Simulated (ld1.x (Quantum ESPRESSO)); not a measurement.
radium: one change to a TM potential, before and after

| Item | Value |
| --- | --- |
| Element | Ra |
| Generator | ld1.x (Quantum ESPRESSO) 7.5 |
| Type | norm-conserving Troullier–Martins (Kleinman–Bylander form) |
| Functional | PBE |
| Relativity | scalar-relativistic |
| Frozen core | [Xe] 4f14 5d10 6s2 |
| Valence charge | 8 |
| Reference configuration | 6p6 6d0 7s2 7p0 |
| Partial waves | 7s (bound): rc 4.20 bohr; 6p (bound): rc 2.90 bohr; 6d (bound, empty): rc 3.70 bohr |
| Local potential | all-electron potential smoothed inside 3.40 bohr (lloc = -1) |
| Core correction | Bessel-smoothed model core inside 2.85 bohr |

Change: wave 6p (bound): rc 2.90 bohr becomes 6p (bound): rc 3.66 bohr.

Cutoffs: the cutoffs (Ry, on a coarse ladder) from which the occupation-weighted sum of valence levels, in a spherical-Bessel basis at the reference potential, stays within 10 and 1 mRy of its value at 400 Ry; they do not see the model core or the augmentation charge, which bear on the density cutoff. Errors are all-electron minus pseudo energies relative to the spin-unpolarised reference configuration.

Question: How do hardness, ghosts and transferability respond?

Answer: The potential gets softer (15 Ry and 18 Ry → 8 Ry and 10 Ry); both files keep a bound ghost (s); of the 6 tests that both files solve, the error grows in 0 and shrinks in 1 by more than 15 % and 0.3 meV (median size 4.1 → 3.1 meV). A larger radius leaves more room for a smooth pseudo-wave, so fewer plane waves are needed.

| quantity | base | changed |
| --- | --- | --- |
| cutoff, loose | 15 Ry | 8 Ry |
| cutoff, tight | 18 Ry | 10 Ry |
| bound ghosts | s | s |
| tests counted (converged, no solver errors) | 6 of 7 | 6 of 7 |
| error for 6p6 6d0 7s1 7p0, meV [ΔE 5.45 eV] | -1.0 | -0.8 |
| error for 6p6 6d0 7s0 7p0, meV [ΔE 15.59 eV] | -4.6 | -2.6 |
| error for 6p6 6d0 7s1.5 7p0, meV [ΔE 2.17 eV] | -0.5 | -0.4 |
| error for 6p6 6d0.5 7s1.5 7p0, meV [ΔE 0.99 eV] | -3.7 | -3.6 |
| error for 6p6 6d0 7s0 7p1, meV [ΔE 8.50 eV] | +152 | +166 |
| error for 6p6 6d0 7s1 7p1, meV [ΔE 2.34 eV] | +80 | +89 |
| s: phases at 4.56 bohr within 0.05 rad from the reference energy up to (Ry; the scan ends near 5) | n/a | n/a |
| p: phases at 4.56 bohr within 0.05 rad from the reference energy up to (Ry; the scan ends near 5) | -0.1 | -0.2 |
| d: phases at 4.56 bohr within 0.05 rad from the reference energy up to (Ry; the scan ends near 5) | 3.6 | 3.6 |

Base: Tests not counted: 6p5 6d0 7s2 7p0 (solver errors, printed error -210 eV). Changed file: Tests not counted: 6p5 6d0 7s2 7p0 (solver errors, printed error -224 eV). A true bound ghost makes a file unfit for plane-wave use even where its test errors are small: the radial tests pick states by their node count and pass the ghost by. Where a test does run into it, the solver fails or the error is huge.

Time and hardware: of two timed runs behind this, the shorter took 2.9 s of wall time and the longer 3.9 s, on one thread (processor not recorded).
